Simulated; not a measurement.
Born–Oppenheimer molecular dynamics of FH6NSSi2 (11 atoms, charge 0, multiplicity 1). It goes on from the last frame of an earlier run, with new velocities.

Method: RKS PBE0-D4/STO-3G.

```
ensemble        : NVT, Langevin thermostat
time step       : 0.25 fs
steps asked     : 358
set temperature : 400 K
friction        : 0.001 /fs
seed            : 916346
```

First frame:

```xyz
11
Properties=species:S:1:pos:R:3
N -1.625 0.382 -1.077
Si -0.012 -0.384 -1.142
Si 1.300 0.187 0.609
F 1.363 1.843 0.727
S 0.652 -0.604 2.559
H -2.294 -0.053 -0.441
H -1.450 1.370 -0.887
H -0.034 -1.780 -1.098
H 0.452 0.052 -2.422
H 2.616 -0.309 0.336
H -0.608 -0.145 2.341
```

What does the run give?

All steps were run.

```yaml
steps_done: 358
time_covered: 89.5 fs
mean_temperature_over_the_second_half: 309 K
spread_of_the_potential_energy_over_the_second_half: 9.5 meV per atom
mean_potential_energy_of_the_second_half_above_the_start: 5.9 meV per atom
```

The mean temperature of the second half is 23 % below the set value. A run of 0.089 ps of so small a system gives no equilibrium averages. Limits of this set-up: minimal basis.

What happens to the structure?

The same pairs are bonded in the first frame and the last. Pairs count as bonded within 1.25 times the sum of covalent radii (0.12 Å more for H–H). The details hang on the random start.

How do temperature and energy run in time?


| time (fs) | T (K) | potential energy less start (eV) |
| --- | --- | --- |
| 0.0 | 364 | 0.000 |
| 2.8 | 365 | 0.003 |
| 5.5 | 396 | -0.040 |
| 8.2 | 466 | -0.140 |
| 11.0 | 360 | 0.009 |
| 13.8 | 420 | -0.065 |
| 16.5 | 337 | 0.053 |
| 19.2 | 230 | 0.193 |
| 22.0 | 351 | 0.034 |
| 24.8 | 332 | 0.073 |
| 27.5 | 361 | 0.024 |
| 30.2 | 304 | 0.096 |
| 33.0 | 429 | -0.078 |
| 35.8 | 359 | 0.030 |
| 38.5 | 332 | 0.054 |
| 41.2 | 420 | -0.060 |
| 44.0 | 336 | 0.051 |
| 46.8 | 393 | -0.043 |
| 49.5 | 425 | -0.086 |
| 52.2 | 416 | -0.058 |
| 55.0 | 337 | 0.059 |
| 57.8 | 320 | 0.070 |
| 60.5 | 375 | -0.026 |
| 63.2 | 332 | 0.037 |
| 66.0 | 348 | 0.015 |
| 68.8 | 347 | -0.003 |
| 71.5 | 243 | 0.146 |
| 74.2 | 186 | 0.224 |
| 77.0 | 180 | 0.226 |
| 79.8 | 196 | 0.210 |
| 82.5 | 210 | 0.192 |
| 85.2 | 279 | 0.090 |
| 88.0 | 364 | -0.016 |

Run time: 22 min on 1 CPU thread of a shared host.
